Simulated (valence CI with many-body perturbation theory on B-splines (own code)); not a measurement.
# Level structure of No20+

Level of theory: valence CI with perturbative core correlation (CI+MBPT): four valence electrons over a frozen Dirac-Fock core [Xe] 4f14 5d10, a basis of 7 s, 7 p, 7 d, 7 f, 4 g, 2 h functions for each j, with the one-electron correlation potential Σ1, the two-electron term Σ2, the three-electron term Σ3, Breit, model QED; selected CI, second order for the rest, scaled by the run's own slope (own B-spline code, finite nucleus).

No measured levels were compared; by estimate terms of the open shell hold to a few per cent of their energy, and close levels can change places; configurations with another count of f electrons can be misplaced by thousands of cm⁻¹.

Levels 1 to 45 of 212, with energies above the lowest level, (5f5/2^2 6s^2) J=4. "Leading %" is the weight of the configuration and term that name the level; weights of strongly mixed levels are sums over their largest components and can fall short. In the jj column 3d3/2^4 stands for four electrons in 3d with j = 3/2. Lifetimes count E1, E2, E3, M1 and M2 decay at the calculated energies, and are blank where another channel may lead or the interval is too uncertain; long ones can be off by a factor of two.

```
No.  Configuration  Term  J  E (cm⁻¹)  Leading %  Lifetime               Leading jj
  1        5f2 6s2    3H  4       0.0         82                5f5/2^2 6s^2 (98 %)
  2        5f2 6s2    3F  2     10977         75    1080 s      5f5/2^2 6s^2 (93 %)
  3        5f2 6s2    3H  5     29040         99   1.85 ms  5f5/2 5f7/2 6s^2 (99 %)
  4        5f2 6s2    1G  4     35601         44   5.16 ms  5f5/2 5f7/2 6s^2 (98 %)
  5        5f2 6s2    3F  3     35848         99   3.12 ms  5f5/2 5f7/2 6s^2 (99 %)
  6        5f2 6s2    3P  0     42651         82    1.41 s      5f5/2^2 6s^2 (90 %)
  7        5f2 6s2    3H  6     48165         68   9.27 ms  5f5/2 5f7/2 6s^2 (69 %)
  8        5f2 6s2    3P  2     53002         44   2.47 ms  5f5/2 5f7/2 6s^2 (90 %)
  9        5f2 6s2    3P  1     61182         99   6.13 ms  5f5/2 5f7/2 6s^2 (99 %)
 10        5f2 6s2    3F  4     67858         57   1.30 ms      5f7/2^2 6s^2 (99 %)
 11        5f2 6s2    1I  6     71507         68   1.58 ms      5f7/2^2 6s^2 (69 %)
 12        5f2 6s2    3P  2     86409         52   1.23 ms      5f7/2^2 6s^2 (95 %)
 13      5f 6s2 6p    3G  3    123700         71   1.85 ms  5f5/2 6s^2 6p1/2 (99 %)
 14        5f2 6s2    1S  0    124930         81    413 μs      5f7/2^2 6s^2 (90 %)
 15      5f 6s2 6p    3F  2    135110         48   1.07 ms  5f5/2 6s^2 6p1/2 (98 %)
 16         5f3 6s   5I°  4    135550         77   1.63 μs        5f5/2^3 6s (87 %)
 17         5f3 6s   5I°  5    144760         58   1.18 μs        5f5/2^3 6s (76 %)
 18         5f3 6s   5F°  1    157280         57    147 ns        5f5/2^3 6s (83 %)
 19      5f 6s2 6p    3D  3    159900         51    992 μs  5f7/2 6s^2 6p1/2 (99 %)
 20         5f3 6s   5F°  2    161180         37    188 ns        5f5/2^3 6s (81 %)
 21         5f3 6s   5I°  6    164250         84   3.53 μs  5f5/2^2 5f7/2 6s (87 %)
 22      5f 6s2 6p    3G  4    164540         42    589 μs  5f7/2 6s^2 6p1/2 (98 %)
 23         5f3 6s   5G°  2    168650         67   6.41 μs        5f5/2^3 6s (79 %)
 24         5f3 6s   5I°  5    170260         35    631 ns  5f5/2^2 5f7/2 6s (72 %)
 25         5f3 6s   5G°  3    173480         34    554 ns        5f5/2^3 6s (64 %)
 26         5f3 6s   3G°  4    177670         32    479 ns  5f5/2^2 5f7/2 6s (88 %)
 27         5f3 6s   5S°  2    178320         40    335 ns  5f5/2^2 5f7/2 6s (91 %)
 28         5f3 6s   5I°  7    178510         74   4.17 μs  5f5/2^2 5f7/2 6s (57 %)
 29         5f3 6s   5F°  3    179710         45    575 ns  5f5/2^2 5f7/2 6s (91 %)
 30         5f3 6s   3I°  5    182510         45    471 ns  5f5/2^2 5f7/2 6s (98 %)
 31         5f3 6s   5F°  4    187740         53    434 ns  5f5/2^2 5f7/2 6s (75 %)
 32         5f3 6s   3K°  6    189190         53    788 ns  5f5/2^2 5f7/2 6s (94 %)
 33         5f3 6s   5F°  1    189270         26    126 ns  5f5/2^2 5f7/2 6s (84 %)
 34         5f3 6s   5I°  8    189710         54   24.7 ms  5f5/2^2 5f7/2 6s (54 %)
 35         5f3 6s   3F°  2    190780         25    150 ns  5f5/2^2 5f7/2 6s (74 %)
 36         5f3 6s   5G°  4    191470         57    570 ns  5f5/2^2 5f7/2 6s (82 %)
 37         5f3 6s   3G°  3    193190         54    264 ns  5f5/2^2 5f7/2 6s (82 %)
 38         5f3 6s   5D°  0    196410         66   3.20 μs  5f5/2^2 5f7/2 6s (99 %)
 39         5f3 6s   3D°  3    197190         25    224 ns  5f5/2^2 5f7/2 6s (78 %)
 40         5f3 6s   5G°  5    198520         33    177 ns  5f5/2^2 5f7/2 6s (55 %)
 41         5f3 6s   3H°  6    199670         37    126 ns  5f5/2^2 5f7/2 6s (68 %)
 42         5f3 6s   3L°  7    200320         42   20.2 μs  5f5/2^2 5f7/2 6s (82 %)
 43         5f3 6s   5D°  2    200520         45    198 ns  5f5/2^2 5f7/2 6s (96 %)
 44         5f3 6s   5D°  1    201400         46    175 ns  5f5/2^2 5f7/2 6s (96 %)
 45         5f3 6s   1K°  7    205820         40    275 ns  5f5/2^2 5f7/2 6s (53 %)
```

Where two levels of one J and parity lie close, their mixing, g and order are uncertain.

The ionisation energy to 5f 6s2 2F°_5/2 of the next ion comes out as 433.02 eV (NIST: 448 ± 22 eV (theoretical)). All 212 levels together are meant to be complete up to 416950 cm⁻¹.

Run time: the calculation behind this needed 5.4 min of wall time on one thread of Intel Xeon at 2.3 GHz. The host was shared with other jobs.
